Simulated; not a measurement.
Task: Charge is removed step by step from the 6d5/2 level of neutral tennessine, starting from [Rn] 5f14 6d(3/2: 4, 5/2: 6) 7s2 7p5. Method: Dirac Kohn-Sham, LDA (Slater exchange, Perdew-Wang correlation), spin-unpolarised, spherical densities, finite nucleus; open shells fill j = l - 1/2 first; Fermi nuclear charge, rms radius 6.13 fm (estimated from 0.836 A^(1/3) + 0.57 fm); computed with a radial shooting solver on a logarithmic mesh with Libxc functionals. At the starting occupation the eigenvalue is -27.436 eV. Estimate the energy to remove one whole electron from this level, the eigenvalue at the end, and how far E(n) bends from a straight line.

Result: Delta-SCF 33.120 eV; final eigenvalue -39.056 eV; the deviation from the straight line is -1.455 eV at 0.5 electron removed, the largest on the grid computed. Slater's transition state (half an electron removed) gives 33.057 eV. Integrating minus the eigenvalue over the occupation (Janak's theorem) gives 33.120 eV. The mean slope of the eigenvalue, de/dn, is 11.6 eV per electron.

Cost: 9 timed runs behind this needed 0.19 s of wall time each, on one thread of AMD EPYC 7R43. The hosts were shared with other jobs, which can slow a run.
